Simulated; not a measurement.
Reactions of C2H9NSn (`CC[NH][SnH3]`).

Computed with an electronic-structure code on PBE0-D4/def2-TZVP structures; ΔE is electronic, products minus reactants. CBS: MP2 limit from def2 TZ/QZ plus the TZ coupled-cluster correction, frozen cores. This one scheme is used for every species. Functionals use def2-TZVPP. Elements past krypton have def2 core potentials. For Br, Sn outer-core shells are correlated without core-valence functions, which leaves a few kJ/mol of doubt a bond. Scalar relativity is left out up to krypton. One conformer a species, not always the lowest.

```
                                                                    reaction  B2PLYP (kcal/mol)  HF/CBS(def2) (kcal/mol)  PBE-D4 (kcal/mol)  CCSD/CBS(def2) (kcal/mol)  CCSD(T)/CBS(def2) (kcal/mol)
                                 `CC[NH][SnH3]` + HBr → `[Br][SnH3]` + `CCN`              -28.2                    -33.1              -27.6                      -28.3                         -27.3
                      `CC[NH][SnH3]` + `B[SiH2]C` → `C[SiH2][SnH3]` + `BNCC`              -53.8                    -50.3              -55.2                      -52.0                         -52.3
`CC[NH][SnH3]` + `[CH3][Al]([CH3])[NH2]` → `[CH3][Al]([CH3])[SnH3]` + `CCNN`               48.9                     49.2               42.4                       49.0                          49.1
                             `CC[NH][SnH3]` + CH₃SH → `CCSC` + `[NH2][SnH3]`               -7.8                     -6.3               -8.4                       -7.6                          -7.9
                            `CC[NH][SnH3]` + `O=CO` → `O=C[O][SnH3]` + `CCN`              -13.9                    -14.6              -13.5                      -13.5                         -13.6
                     `CC[NH][SnH3]` + `N=C(N)S` → `CSC(=N)N` + `C[NH][SnH3]`                3.4                      4.3                2.5                        4.0                           3.7
                            `CC[NH][SnH3]` + `NCN` → `CCNCN` + `[NH2][SnH3]`               -1.9                     -2.2               -1.8                       -1.8                          -1.7
                              `CC[NH][SnH3]` + `CCS` → `CC[S][SnH3]` + `CCN`              -15.4                    -15.7              -17.1                      -15.9                         -16.0
                            `CC[NH][SnH3]` + `FBF` → `F[B](F)[SnH3]` + `CCN`                1.1                      2.4               -1.7                        1.7                           1.9
             `CC[NH][SnH3]` + `CO[SiH](O)F` → `CO[SiH](F)OC` + `C[NH][SnH3]`               14.7                     12.6               14.9                       15.9                          16.2
```

Largest T1 diagnostic: 0.017, for `O=C[O][SnH3]`.

Wall-clock times of runs on species here (2 to 15 atoms): PBE-D4/def2-TZVPP single point (26 runs), 0.4 to 7.5 s each on 2 to 4 threads, plus one NVIDIA H100 GPU for one of the runs; PBE0-D4/def2-TZVPP single point (26 runs), 0.35 to 6 s each on 2 to 4 threads, plus one NVIDIA H100 GPU for one of the runs; PBE0-D4/def2-TZVP relaxation (26 runs), 2.5 to 58 s each on 2 to 4 threads, plus one NVIDIA H100 GPU for one of the runs; CCSD(T)/def2-TZVPP single point (26 runs), 0.89 s to 14 min each on 2 to 4 threads, plus one NVIDIA H100 GPU for one of the runs; PBE0-D4/def2-TZVP vibrational analysis (21 runs), 3.5 s to 3.5 min each on 2 to 4 threads. They ran on various AMD EPYC, Arm Neoverse and Intel Xeon processors (where recorded). Some hosts and some GPUs were shared, and the program was a development build.
